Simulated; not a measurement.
Reactions of C₃H₇NO₂Si, SMILES `CO[SiH](C#N)OC`.

Computed with an electronic-structure code on PBE0-D4/def2-TZVP structures; ΔE is electronic, products minus reactants. CCSD(T)/CBS is the MP2 limit (def2-TZVPP, def2-QZVPP) plus CCSD(T) − MP2 in def2-TZVPP, frozen cores. This one scheme is used for every species, atoms too. No spin–orbit coupling; open shells (•) take unrestricted orbitals. Spin–orbit coupling would lower the free atoms: a little for C, O, Si. For Br outer-core shells are correlated without core-valence functions, so the limit isn't a true one: a few kJ/mol of doubt a bond, and 10 to 20 or more in all where bonds break to atoms. Scalar relativity is left out up to krypton. Each species was taken in one conformer, which may not be the lowest.

**Question.** Order these by ΔE at CCSD(T)/CBS, lowest first. (Estimate.)
A. `CO[SiH](C#N)OC` + `N[SiH]([SiH3])Cl` → `CO[SiH2]C#N` + `CO[Si](N)([SiH3])Cl`
B. `CO[SiH](C#N)OC` + `C=CC` → `C=CC[SiH](OC)OC` + `C#N`
C. `CO[SiH](C#N)OC` + NH₃ → `N#CN` + `CO[SiH2]OC`
D. `CO[SiH](C#N)OC` + H₂ → `CO[SiH2]OC` + `C#N`
E. `CO[SiH](C#N)OC` + H–F → `CO[SiH](F)OC` + `C#N`
F. `CO[SiH](C#N)OC` → `C#N` + `CO[Si]OC`
G. `CO[SiH](C#N)OC` + HBr → `CO[SiH](Br)OC` + `C#N`
H. `CO[SiH](C#N)OC` → 3 C• + 7 H• + N• + 2 O• + Si•

**Answer.** E (-1.24 eV), G (-0.69 eV), A (-0.04 eV), D (+0.24 eV), B (+0.40 eV), C (+0.97 eV), F (+1.93 eV), H (+59.80 eV).

Largest T1 diagnostic: 0.014, for `C#N`.

Wall-clock times of runs on species here: PBE0-D4/def2-TZVP relaxation (16 runs), 0.15 to 71 s each. They ran on 2 to 4 threads of various AMD EPYC, Arm Neoverse and Intel Xeon processors (where recorded), plus one NVIDIA H100 GPU for 5 of the runs. Some shared hosts and GPUs; development build.
